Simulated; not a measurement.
Relaxation of TaO2(OH) (start shape: T-shaped). Method: B3LYP (VWN5)-D3(BJ)/def2-TZVP with def2 ECPs, restricted.

Input:
```yaml
crystal:
  periodic: [false, false, false]
  atoms:
    - { symbol: Ta, position_ang: [-0.2348, 0.0, -0.5839] }
    - { symbol: O, position_ang: [-0.2348, 0.0, 1.6975] }
    - { symbol: H, position_ang: [-1.114, 0.0, 2.1075] }
    - { symbol: O, position_ang: [-0.2348, 0.0, -2.6372] }
    - { symbol: O, position_ang: [1.8185, 0.0, -0.5839] }
basis:
  gaussian: { orbitals: def2-TZVP }
hamiltonian:
  xc: b3lyp5
  dispersion: d3bj
magnetization:
  spin_polarized: false
relax:
  f_tol: 0.004
  max_steps: 150
  escape_saddle: false
```

Output:

```
[...]
mean field -7709.63489341 eV, -283.3238565545 hartree, gradient 1.6e-5 eV, S^2 0.000000; 0 other end points of the search recorded, 0 dependent functions left out
the calculation of the forces begins
reference -7709.63511552 eV, -283.3238647168 hartree; 19, 19 occupied and 120, 120 virtual orbitals, 871 factors
relax step   2: F+E_penalty+E_count = -7709.77770037 eV  Δ(F+E_penalty+E_count) = -3.744e0 eV  max|allowed force component| = 4.266e0 eV/Å  Δτ_max = 0.1948 Å  (51 SCF iters, accepted)
these checks for a lower state are left out or cut short: starts, cluster_reference, orbital_swaps, neighbouring_geometries, increment
integrals: 0.05 GiB planned
871 factors; their error is unknown
mean field: 0.48 GiB planned
mean field -7710.61849447 eV, -283.3600032268 hartree, gradient 1.7e-5 eV, S^2 0.000000; 0 other end points of the search recorded, 0 dependent functions left out
the calculation of the forces begins
reference -7710.61871835 eV, -283.3600114543 hartree; 19, 19 occupied and 120, 120 virtual orbitals, 871 factors
relax step   3: F+E_penalty+E_count = -7710.76405339 eV  Δ(F+E_penalty+E_count) = -9.864e-1 eV  max|allowed force component| = 2.579e0 eV/Å  Δτ_max = 0.1945 Å  (49 SCF iters, accepted)
these checks for a lower state are left out or cut short: starts, cluster_reference, orbital_swaps, neighbouring_geometries, increment
integrals: 0.05 GiB planned
871 factors; their error is unknown
mean field: 0.47 GiB planned
mean field -7711.12930822 eV, -283.3787752861 hartree, gradient 1.5e-5 eV, S^2 0.000000; 0 other end points of the search recorded, 0 dependent functions left out
the calculation of the forces begins
reference -7711.12953064 eV, -283.3787834595 hartree; 19, 19 occupied and 120, 120 virtual orbitals, 871 factors
relax step   4: F+E_penalty+E_count = -7711.27374700 eV  Δ(F+E_penalty+E_count) = -5.097e-1 eV  max|allowed force component| = 1.349e0 eV/Å  Δτ_max = 0.1949 Å  (49 SCF iters, accepted)
these checks for a lower state are left out or cut short: starts, cluster_reference, orbital_swaps, neighbouring_geometries, increment
integrals: 0.05 GiB planned
871 factors; their error is unknown
mean field: 0.47 GiB planned
mean field evaluation 64: about -7711.2750 eV, gradient 1.7e-5 eV
mean field -7711.27504078 eV, -283.3841308587 hartree, gradient 1.7e-5 eV, S^2 0.000000; 0 other end points of the search recorded, 0 dependent functions left out
the calculation of the forces begins
reference -7711.27526206 eV, -283.3841389904 hartree; 19, 19 occupied and 120, 120 virtual orbitals, 871 factors
relax step   5: F+E_penalty+E_count = -7711.41922792 eV  Δ(F+E_penalty+E_count) = -1.455e-1 eV  max|allowed force component| = 9.942e-1 eV/Å  Δτ_max = 0.1986 Å  (48 SCF iters, accepted)
these checks for a lower state are left out or cut short: starts, cluster_reference, orbital_swaps, neighbouring_geometries, increment
integrals: 0.05 GiB planned
871 factors; their error is unknown
mean field: 0.47 GiB planned
mean field -7711.29293239 eV, -283.3847883631 hartree, gradient 2.7e-5 eV, S^2 0.000000; 0 other end points of the search recorded, 0 dependent functions left out
the calculation of the forces begins
reference -7711.29315389 eV, -283.3847965034 hartree; 19, 19 occupied and 120, 120 virtual orbitals, 871 factors
relax step   6: F+E_penalty+E_count = -7711.43760974 eV  Δ(F+E_penalty+E_count) = -1.838e-2 eV  max|allowed force component| = 1.557e-1 eV/Å  Δτ_max = 0.0329 Å  (38 SCF iters, accepted)
these checks for a lower state are left out or cut short: starts, cluster_reference, orbital_swaps, neighbouring_geometries, increment
integrals: 0.05 GiB planned
871 factors; their error is unknown
mean field: 0.48 GiB planned
mean field -7711.29465578 eV, -283.3848516968 hartree, gradient 2.5e-5 eV, S^2 0.000000; 0 other end points of the search recorded, 0 dependent functions left out
the calculation of the forces begins
reference -7711.29487727 eV, -283.3848598363 hartree; 19, 19 occupied and 120, 120 virtual orbitals, 871 factors
relax step   7: F+E_penalty+E_count = -7711.43937353 eV  Δ(F+E_penalty+E_count) = -1.764e-3 eV  max|allowed force component| = 1.773e-1 eV/Å  Δτ_max = 0.0207 Å  (36 SCF iters, accepted)
these checks for a lower state are left out or cut short: starts, cluster_reference, orbital_swaps, neighbouring_geometries, increment
integrals: 0.05 GiB planned
871 factors; their error is unknown
mean field: 0.48 GiB planned
mean field -7711.29568469 eV, -283.3848895082 hartree, gradient 2.4e-5 eV, S^2 0.000000; 0 other end points of the search recorded, 0 dependent functions left out
the calculation of the forces begins
reference -7711.29590606 eV, -283.3848976437 hartree; 19, 19 occupied and 120, 120 virtual orbitals, 871 factors
relax step   8: F+E_penalty+E_count = -7711.44050443 eV  Δ(F+E_penalty+E_count) = -1.131e-3 eV  max|allowed force component| = 8.160e-2 eV/Å  Δτ_max = 0.0227 Å  (37 SCF iters, accepted)
these checks for a lower state are left out or cut short: starts, cluster_reference, orbital_swaps, neighbouring_geometries, increment
integrals: 0.05 GiB planned
871 factors; their error is unknown
mean field: 0.47 GiB planned
mean field evaluation 96: about -7711.2965 eV, gradient 1.8e-5 eV
mean field -7711.29649504 eV, -283.3849192882 hartree, gradient 1.8e-5 eV, S^2 0.000000; 0 other end points of the search recorded, 0 dependent functions left out
the calculation of the forces begins
reference -7711.29671630 eV, -283.3849274195 hartree; 19, 19 occupied and 120, 120 virtual orbitals, 871 factors
relax step   9: F+E_penalty+E_count = -7711.44142359 eV  Δ(F+E_penalty+E_count) = -9.192e-4 eV  max|allowed force component| = 1.372e-1 eV/Å  Δτ_max = 0.0171 Å  (37 SCF iters, accepted)
these checks for a lower state are left out or cut short: starts, cluster_reference, orbital_swaps, neighbouring_geometries, increment
integrals: 0.05 GiB planned
871 factors; their error is unknown
mean field: 0.48 GiB planned
mean field -7711.29715423 eV, -283.3849435130 hartree, gradient 1.3e-5 eV, S^2 0.000000; 0 other end points of the search recorded, 0 dependent functions left out
the calculation of the forces begins
reference -7711.29737546 eV, -283.3849516429 hartree; 19, 19 occupied and 120, 120 virtual orbitals, 871 factors
relax step  10: F+E_penalty+E_count = -7711.44222269 eV  Δ(F+E_penalty+E_count) = -7.991e-4 eV  max|allowed force component| = 7.083e-2 eV/Å  Δτ_max = 0.0327 Å  (38 SCF iters, accepted)
these checks for a lower state are left out or cut short: starts, cluster_reference, orbital_swaps, neighbouring_geometries, increment
integrals: 0.05 GiB planned
871 factors; their error is unknown
mean field: 0.48 GiB planned
mean field -7711.29725206 eV, -283.3849471083 hartree, gradient 1.6e-5 eV, S^2 0.000000; 0 other end points of the search recorded, 0 dependent functions left out
the calculation of the forces begins
reference -7711.29747321 eV, -283.3849552355 hartree; 19, 19 occupied and 120, 120 virtual orbitals, 871 factors
relax step  11: F+E_penalty+E_count = -7711.44231111 eV  Δ(F+E_penalty+E_count) = -8.842e-5 eV  max|allowed force component| = 1.125e-2 eV/Å  Δτ_max = 0.0011 Å  (39 SCF iters, accepted)
these checks for a lower state are left out or cut short: starts, cluster_reference, orbital_swaps, neighbouring_geometries, increment
integrals: 0.05 GiB planned
871 factors; their error is unknown
mean field: 0.48 GiB planned
mean field -7711.29725151 eV, -283.3849470881 hartree, gradient 1.7e-5 eV, S^2 0.000000; 0 other end points of the search recorded, 0 dependent functions left out
the calculation of the forces begins
reference -7711.29747265 eV, -283.3849552147 hartree; 19, 19 occupied and 120, 120 virtual orbitals, 871 factors
relax step  12: F+E_penalty+E_count = -7711.44231347 eV  Δ(F+E_penalty+E_count) = -2.365e-6 eV  max|allowed force component| = 1.804e-3 eV/Å  Δτ_max = 0.0006 Å  (39 SCF iters, accepted)
integrals: 0.05 GiB planned
871 factors; their error is unknown
mean field: 0.48 GiB planned
mean field evaluation 128: about -7711.1581 eV, gradient 7.8e0 eV
mean field -7711.29725151 eV, -283.3849470881 hartree, gradient 4.4e-5 eV, S^2 0.000000; 1 other end points of the search recorded, 0 dependent functions left out
the calculation of the forces begins
reference -7711.29747265 eV, -283.3849552147 hartree; 19, 19 occupied and 120, 120 virtual orbitals, 871 factors
Total energy: -7711.44253461 eV, -283.3902861435 hartree
Atom 0 at     0.300657     0.000000    -0.468945 Å, force     0.001012    -0.000000     0.001804 eV/Å
Atom 1 at    -0.433957     0.000000     1.339806 Å, force    -0.000055     0.000000    -0.001363 eV/Å
Atom 2 at    -1.261349    -0.000000     1.824664 Å, force     0.000790    -0.000000    -0.000815 eV/Å
Atom 3 at    -0.637841    -0.000000    -1.949282 Å, force    -0.000417     0.000000     0.000083 eV/Å
Atom 4 at     2.032590    -0.000000    -0.746243 Å, force    -0.001330     0.000000     0.000291 eV/Å
Dipole moment:    -0.573670     0.000000     0.732305 e Å
```

Vibrations at the relaxed geometry, end of the output:

```
the calculation of the forces begins
reference -7711.29747704 eV, -283.3849553759 hartree; 19, 19 occupied and 120, 120 virtual orbitals, 871 factors
WARN: phonons: modes at or below zero, which the zero-point energy, F, S and C_V leave out: 1, the lowest at -148.39 cm⁻¹ …
Total energy: -7711.44254224 eV, -283.3902864237 hartree
Atom 0 at     0.300657     0.000000    -0.468945 Å, force     0.001012     0.000000     0.001411 eV/Å
Atom 1 at    -0.433957     0.000000     1.339806 Å, force    -0.000124    -0.000000    -0.001350 eV/Å
Atom 2 at    -1.261349     0.000000     1.824663 Å, force     0.000790    -0.000000    -0.000808 eV/Å
Atom 3 at    -0.637841     0.000000    -1.949282 Å, force    -0.000660    -0.000000     0.000261 eV/Å
Atom 4 at     2.032590     0.000000    -0.746243 Å, force    -0.001018    -0.000000     0.000486 eV/Å
Dipole moment:    -0.573670     0.000000     0.732305 e Å
Vibrations: -148.39 188.64 286.09 363.01 525.67 676.50 916.38 969.61 3888.75 cm⁻¹, zero-point energy 0.484445 eV
```

Outcome: the intended bonds are there, in a shape that is trigonal planar; first-order saddle, 148i cm⁻¹. Spin–orbit coupling is left out, which matters for heavy atoms. The symmetry of the start probably held the run here. Following the imaginary mode down leads 30.92 kJ/mol lower, to a minimum (same bonds, pyramidal, angles summing to 326°; C1). Bonds are judged by distance (1.2 times the sum of covalent radii, 1.32 for bridging hydrogen, 1.5 where pieces are held stiffly; atoms across a flat four-ring of two O, N, S or halogen bridges, and doubly bridged s-block atoms, are not joined).
